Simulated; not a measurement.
AlCl2(OMe) (CH₃AlCl₂O). Charge 0, multiplicity 3. Geometry r2SCAN-D4/def2-SVP, that of the neutral singlet; atoms count from 1.

```xyz
8

Al    1.3859    0.0292    0.6649
Cl    0.8573   -0.2458    2.6695
Cl    3.3866    0.2410    0.1288
O     0.2198    0.0829   -0.5391
C    -1.1700   -0.0088   -0.6901
H    -1.4232   -0.8402   -1.3704
H    -1.5661    0.9211   -1.1341
H    -1.6904   -0.1795    0.2705
```

At PBE0-D4/def2-TZVP a singlet of charge 0 lies 6.15 eV below the triplet at the same geometry.

Question: Estimate the Mulliken populations from the PBE0/def2-TZVP orbitals of the program.

Answer: 
| atom | charge (e) | spin (α − β) |
| --- | --- | --- |
| Al1 | 0.01 | 0.91 |
| Cl2 | -0.18 | 0.16 |
| Cl3 | -0.16 | 0.17 |
| O4 | 0.06 | 0.56 |
| C5 | -0.25 | 0.05 |
| H6 | 0.19 | 0.09 |
| H7 | 0.17 | 0.05 |
| H8 | 0.16 | 0.02 |
Mulliken values and Mayer orders depend strongly on the basis.

Question: Where does the spin sit?

Answer: Summed by element: Al 0.91, Cl 0.32, O 0.56, C 0.05, H 0.16, of 2 unpaired in all. Largest on single atoms: Al1 0.91, O4 0.56, Cl3 0.17.

Question: And the Mayer bond orders between bonded heavy atoms (over 0.3)?

Answer: Al1–Cl2 1.05 (2.09 Å); Al1–Cl3 1.06 (2.08 Å); Al1–O4 0.69 (1.68 Å); O4–C5 1.00 (1.40 Å).
